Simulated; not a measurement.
Two structures of C2H7BS, closed shell, reached by relaxing down either side of one saddle point (PBE0-D4/def2-TZVP). Energies are electronic, without zero-point energy. Basis: def2-TZVPP and def2-QZVPP; cores frozen in the correlated methods. Extrapolation: Hartree–Fock as exp(−7.88 √X), correlation as X^−2.97. First:

B1  (0.049, -0.338, -0.054)
S2  (0.696, -2.012, -0.123)
C3  (0.885, 0.859, 0.516)
H4  (0.494, 1.107, 1.511)
C5  (-1.414, -0.132, -0.581)
H6  (1.927, -1.785, 0.364)
H7  (0.749, 1.761, -0.089)
H8  (1.954, 0.668, 0.624)
H9  (-2.006, 0.439, 0.142)
H10  (-1.953, -1.050, -0.822)
H11  (-1.380, 0.484, -1.488)
(Å)

Second:

B1  (0.057, 0.155, -0.136)
S2  (0.745, -1.559, 0.578)
C3  (1.095, 1.123, -0.217)
H4  (0.156, -1.720, 1.786)
C5  (-1.452, 0.019, -0.560)
H6  (1.891, -1.107, 1.113)
H7  (0.922, 2.085, -0.695)
H8  (2.110, 1.003, 0.152)
H9  (-2.124, -0.141, 0.291)
H10  (-1.631, -0.800, -1.265)
H11  (-1.770, 0.943, -1.048)
(Å)

Task: Which bonds change from the first to the second?

Result: C₂H₇BS ([CH3][B]([CH3])[SH]) → C₂H₅B ([CH2][B][CH3]) + H₂S (still joined by a long B–S bond); bonds formed: S2–H4; bonds broken: C3–H4; bonds weakened to dative contacts: B1–S2.

Task: Give the saddle point's structure and its height above each. (Judge from chemistry; the value comes from the calculation.)

Result: The calculation gives: 69.56 kcal/mol above the first and 10.36 kcal/mol above the second (CCSD(T) at an estimated basis limit (MP2 extrapolated from triple and quadruple zeta, plus CCSD(T) − MP2 in triple zeta)).
```xyz
11
angstrom
B 0.0311 0.0440 -0.1406
S 0.5327 -1.7352 0.8533
C 1.0650 1.0155 0.0332
H 0.5062 -0.3568 1.3390
C -1.4519 -0.0361 -0.6189
H 1.8503 -1.6542 0.6073
H 0.9100 2.0428 -0.2886
H 2.0491 0.8333 0.4530
H -2.1394 -0.3446 0.1756
H -1.5729 -0.7522 -1.4374
H -1.7804 0.9434 -0.9761
```

The T1 diagnostic stays at or below 0.013.

Labels in which every atom is bracketed show which atoms are joined, not bond orders.

For scale, one of the runs: CCSD(T)/def2-TZVPP, 233 basis functions, launched by `dft run in.yaml --threads 4 --pin off --events-out ev --progress --plain --max-ram 9574MiB`. Time: 69 s of wall clock on 4 CPU threads of an Arm Neoverse V1; the host was shared. Peak host memory: 4.1 GiB.
